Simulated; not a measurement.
Th, configuration [Rn] 6d2 7s2.

All-electron calculation, Dirac Kohn-Sham, BLYP, spin-unpolarised, spherical densities, point nucleus; open shells fill j = l - 1/2 first. Program: a radial shooting solver on a logarithmic mesh with Libxc functionals.

Energy parts (Ry):
| part | energy |
|---|---|
| total | -53075.6199 |
| kinetic | 64384.9979 |
| electron-nucleus | -136399.2226 |
| Hartree | 19860.2499 |
| exchange-correlation | -921.6451 |

Orbitals (lengths in bohr, moments of r in powers of bohr; <r^-3> diverges for s and p1/2; r(90%) holds 90 % of the orbital's charge):
orbital  occ.  eigenvalue (Ry)  r(90%)  <r^-3>      <r^2>      <r>  small-component weight
1s1/2       2        -8072.033  0.0260       -  0.0002780  0.01408                1.21e-01
2s1/2       2        -1495.097  0.0923       -   0.004112  0.05841                2.84e-02
2p1/2       2        -1440.347  0.0801       -   0.002848  0.04745                2.85e-02
2p3/2       4        -1187.824  0.0933   32630   0.004017  0.05741                2.43e-02
3s1/2       2        -374.5663   0.224       -    0.02660   0.1520                9.73e-03
3p1/2       2        -349.7712   0.216       -    0.02396   0.1430                9.67e-03
3p3/2       4        -291.9322   0.241    8014    0.03013   0.1610                8.44e-03
3d3/2       4        -252.4749   0.216    1423    0.02267   0.1390                8.33e-03
3d5/2       6        -240.6134   0.223    1109    0.02432   0.1443                8.02e-03
4s1/2       2        -94.09771   0.475       -     0.1242   0.3314                3.49e-03
4p1/2       2        -83.02033   0.479       -     0.1243   0.3303                3.39e-03
4p3/2       4        -68.11201   0.530    2086     0.1525   0.3664                2.91e-03
4d3/2       4        -50.41176   0.540   345.2     0.1531   0.3643                2.71e-03
4d5/2       6        -47.65651   0.556   261.9     0.1622   0.3753                2.59e-03
4f5/2       6        -24.43809   0.572   63.48     0.1589   0.3677                2.25e-03
4f7/2       8        -23.73576   0.580   59.57     0.1636   0.3732                2.20e-03
5s1/2       2        -20.67997   0.986       -     0.5444   0.6978                1.09e-03
5p1/2       2        -16.46692    1.04       -     0.5962   0.7286                1.00e-03
5p3/2       4        -13.04731    1.15   476.6     0.7325   0.8079                8.41e-04
5d3/2       4         -6.90007    1.33   64.05     0.9489   0.9140                6.56e-04
5d5/2       6         -6.39763    1.37   47.98      1.009   0.9424                6.21e-04
6s1/2       2         -3.32205    2.18       -      2.639    1.537                2.68e-04
6p1/2       2         -2.10963    2.47       -      3.327    1.721                2.14e-04
6p3/2       4         -1.53346    2.81   77.61      4.279    1.950                1.68e-04
7s1/2       2         -0.30645    6.01       -      19.08    4.107                3.68e-05
6d3/2       2         -0.22503    4.83   4.933      11.36    3.097                6.70e-05
6d5/2       0         -0.18782    5.15   3.456      12.84    3.285                5.96e-05

The highest occupied level is 6d3/2 at -3.062 eV. For comparison, the ionisation energy in NIST's Atomic Spectra Database is 6.307 eV (measured). In exact Kohn-Sham theory the highest level is minus the ionisation energy, but local and semilocal functionals leave it too shallow, through self-interaction and a potential that decays too fast; potentials with the right tail come closer. Summed over all electrons, <r^2> = 110.4 bohr^2, which gives a Langevin (diamagnetic) susceptibility term of -87.5 x 10^-6 cm^3/mol.

Run on one thread of a shared host, so times are rough (Arm Neoverse N1): 0.26 s of CPU time, 0.26 s wall, 13 iterations on 2728 mesh points.

Beside tabulated values, note that spin-unpolarised runs miss the spin-polarisation part of the exchange energy of open shells.
